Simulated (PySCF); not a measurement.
**Electronic absorption of ZnBr2(NCMe)2**

ZnBr2(NCMe)2, C4H6Br2N2Zn (singlet state).
SMILES: `CC#[N]->[Zn]([Br])([Br])<-[N]#CC`

The calculation used PySCF 2.14.0, density-fitted response routines, TDDFT CAM-B3LYP/def2-SVPD, vertical, gas phase, core orbitals frozen in the response. Geometry: PBE0-D3(BJ)/def2-SVP; no solvent, vibrations or thermal averaging. The geometry optimisation had not met its thresholds, so the values belong to a structure short of the stationary point. The CAM-B3LYP/def2-SVPD calculation is non-relativistic and has no spin–orbit coupling, an omission that weighs most on bromine.

```
state  E (eV)  λ (nm)  ν̃ (cm⁻¹)       f  |μ| (D)     main configurations (H = HOMO, L = LUMO)
   S1    5.91   209.8      47660   0.026     1.07                       H→L (62%), H→L+1 (12%)
   S2    5.95   208.3      48000  0.0048     0.46                   H-1→L (61%), H-1→L+1 (15%)
   S3    6.02   205.8      48590   0.045     1.41      H-2→L (51%), H→L+2 (14%), H-2→L+1 (14%)
   S4    6.11   202.8      49300   0.090     1.98    H-3→L (48%), H-1→L+2 (17%), H-3→L+1 (14%)
   S5    6.29   197.0      50770  0.0035     0.38        H→L+2 (55%), H→L+3 (14%), H-2→L (13%)
   S6    6.36   194.8      51320   0.013     0.74      H→L+4 (37%), H→L+3 (11%), H-1→L+4 (10%)
   S7    6.38   194.4      51450   0.011     0.66   H-2→L+2 (34%), H-1→L+2 (17%), H-2→L+4 (9%)
   S8    6.40   193.8      51600  0.0097     0.63      H→L+5 (18%), H-2→L+5 (13%), H→L+1 (11%)
   S9    6.40   193.6      51650   0.039     1.26    H-1→L+2 (21%), H→L+1 (16%), H-1→L+3 (14%)
  S10    6.45   192.4      51980  0.0018     0.27  H-1→L+4 (19%), H-3→L+3 (19%), H-3→L+2 (16%)
  S11    6.47   191.6      52180  0.0057     0.48    H→L+1 (28%), H-2→L+2 (18%), H-1→L+5 (12%)
  S12    6.47   191.6      52200  0.0018     0.27  H-1→L+1 (49%), H-1→L+6 (12%), H-3→L+4 (10%)
  S13    6.51   190.3      52540   0.011     0.68    H→L+5 (30%), H-1→L+4 (18%), H-2→L+4 (10%)
  S14    6.56   188.9      52940   0.030     1.11      H-2→L+1 (34%), H→L+3 (9%), H-2→L+5 (8%)
  S15    6.59   188.1      53170  0.0098     0.63  H-3→L+2 (43%), H-3→L+4 (16%), H-1→L+5 (10%)
```

Triplets (Tamm–Dancoff): T1 5.69 eV, H→L (56%), H→L+6 (12%), H→L+1 (10%); T2 5.73 eV, H-1→L (38%), H-2→L (11%); T3 5.81 eV, H-2→L (21%), H-3→L (16%), H-1→L (12%); T4 5.82 eV, H-3→L (23%), H-2→L (18%).

The lowest singlet lies at 5.91 eV (210 nm, ultraviolet) and is weak; its leading configuration is HOMO→LUMO (62%). The most intense listed level is S4 at 6.11 eV (203 nm, f = 0.090), 0.20 eV above S1. S8/S9 and S11/S12 lie within about 0.01 eV of each other in each set. Löwdin shares by element: HOMO bromine 98%; LUMO carbon 39% or more, nitrogen 11% or more (atoms not listed hold the other 50%); for S4 the Löwdin share of zinc is 4% in HOMO-3 and at most 11% in LUMO. Weighted by f, the mean energy of these states is 6.24 eV. Of the 15 states listed, 8 reach f = 0.01 and none stays under 0.0005. Orbital energies (eV): HOMO-3 -8.25, HOMO-2 -8.16, HOMO-1 -8.07, HOMO -7.98, LUMO 0.47, LUMO+1 0.54, LUMO+2 0.57. Only the lowest 15 singlets were computed, as vertical energies without vibronic structure.

Hardware: 2 threads, AMD EPYC 7R43 (x86_64), shared host with 256 logical CPUs at a one-minute load of 52. Cost: 1.7 min wall, 3.7 min CPU (with the writing of density and orbital grids), 1.9 GiB resident at most.
